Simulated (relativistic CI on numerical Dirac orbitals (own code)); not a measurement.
# Sensitivity of the levels of Ts VII to α and to the nuclear radius

Method of calculation: Dirac-Coulomb-Breit CI, KLI orbitals optimised for each configuration, derivatives by finite differences, unscaled Slater integrals, QED left out (own radial code, finite nucleus).

Configurations in the expansion (outside the closed core [Rn] 5f14): 6d10 7s, 6d9 7s2, 6d10 7p, 6d10 7d, 6d9 7s 6f, 6d8 7s 7p2, 6d9 7s 7p, 6d8 7s2 7p. Levels of other configurations are missing.

With x = (α/α₀)² − 1 an excitation energy changes as ω = ω₀ + qx; K = 2q/ω₀ is the relative enhancement. Terms are leading LS components, so labels can repeat. The field-shift factor is F = δν/δ⟨r²⟩ for the transition from the lowest level.

Lowest level 6d10 7s 2S_1/2.

| Level | ω₀ (cm⁻¹) | q (cm⁻¹) | F (GHz/fm²) |
| --- | --- | --- | --- |
| 6d9 7s2 2D_5/2 | 71317 | -380900 | 3420 |
| 6d10 7p 2P°_1/2 | 109843 | 47570 | -2270 |
| 6d9 7s2 2D_3/2 | 120377 | -345000 | 3540 |
| 6d9 7s 7p 4P°_5/2 | 161661 | -330000 | 1020 |
| 6d9 7s 7p 4F°_7/2 | 175772 | -323400 | 1030 |
| 6d9 7s 7p 2P°_3/2 | 178260 | -314900 | 967 |
| 6d9 7s 7p 2F°_5/2 | 179382 | -317800 | 989 |
| 6d9 7s 7p 4F°_3/2 | 212186 | -292600 | 1150 |
| 6d10 7p 2P°_3/2 | 223038 | 165300 | -2390 |
| 6d9 7s 7p 2F°_5/2 | 226555 | -326300 | 1420 |
| 6d9 7s 7p 4P°_3/2 | 231718 | -235500 | 1100 |
| 6d9 7s 7p 4D°_1/2 | 234660 | -268100 | 1080 |
| 6d8 7s2 7p 4D°_7/2 | 238240 | -703400 | 4390 |

At this charge configurations can still be misplaced by up to about 7 % of their energy. Levels and lines within the n = 5 or 6 shells can be off by up to 10 % or somewhat more, and those that change n by about 2 %, since core polarisation is missing.

Task: Which transition from the lowest level has the largest |K|?

Result: 6d9 7s2 2D_5/2 at 71317 cm⁻¹, K = -10.7.
